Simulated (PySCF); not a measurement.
Gas-phase XPS of `C=C[CH2][Ge@H]1[CH2][C@@H](C)[CH2]1`, computed

Compound: C7H14Ge.
Structure used (PBE0-D3(BJ)/def2-SVP), in Å, numbered top down from 1:
```xyz
22
C7H14Ge angstrom
C      3.4796    1.0966   -0.5535
C      3.0787   -0.1453   -0.2651
C      2.0151   -0.5121    0.7101
Ge     0.3336   -0.9610   -0.2155
C     -1.3447   -1.1016    0.8205
C     -2.0206   -0.2040   -0.2509
C     -3.1277    0.7054    0.2540
C     -0.7961    0.5116   -0.8823
H      3.0579    1.9671   -0.0402
H      4.2453    1.2860   -1.3098
H      3.5349   -0.9800   -0.8135
H      1.7946    0.3166    1.4013
H      2.3037   -1.3893    1.3121
H      0.5716   -2.1068   -1.2247
H     -1.2386   -0.5658    1.7792
H     -1.8254   -2.0708    1.0142
H     -2.4429   -0.8741   -1.0215
H     -2.7421    1.3944    1.0240
H     -3.9503    0.1269    0.7040
H     -3.5490    1.3164   -0.5603
H     -0.5509    1.4383   -0.3356
H     -0.8697    0.7484   -1.9526
```

Computed with delta-SCF UKS SCAN, pcX-2 on the ionised atom, pcseg-1 elsewhere, spin-free X2C in PySCF 2.14.0. Each binding energy is the total energy of the core-ionised species, with the hole localised on one atom, minus that of the ground state; both are solved self-consistently, so orbital relaxation is included.

What binding energy does each computed site have?

```csv
atom(s),bonded to,level,binding energy (eV),above the level's lowest (eV),count
C5/C8,"C, 2 H and Ge",C 1s,289.54,0.00,2
C1,C (double bond) and 2 H,C 1s,289.67,+0.13,1
C3,"C, 2 H and Ge",C 1s,290.14,+0.60,1
C7,C and 3 H,C 1s,290.26,+0.72,1
C2,"C (double bond), C and H",C 1s,290.40,+0.86,1
C6,3 C and H,C 1s,290.40,+0.86,1
```

Lowest listed C 1s: C5/C8, bonded to C, 2 H and Ge. Highest, 0.86 eV above it: C6, bonded to 3 C and H. The values 290.40 and 290.40 eV lie too close for their order to be trusted.

What is the C 1s shift of C6 against C7?

290.40 − 290.26 = +0.14 eV, or +14 kJ/mol.

Give the binding energy of C 1s of C7 in hartree and in kJ/mol.

290.26 eV = 10.6669 Eh = 28006 kJ/mol.

One atom of each set of topologically equivalent atoms was ionised and stands for the set; in this conformer not all members are related by symmetry, and their own values weren't computed. No level of germanium is listed. One conformer (not necessarily the lowest) at the PBE0-D3(BJ)/def2-SVP geometry, without solvent, vibrations or thermal averaging.

On one thread, Arm Neoverse N1 (aarch64), shared host, this took 4.0 min of wall time and 0.70 GiB of memory at its peak.
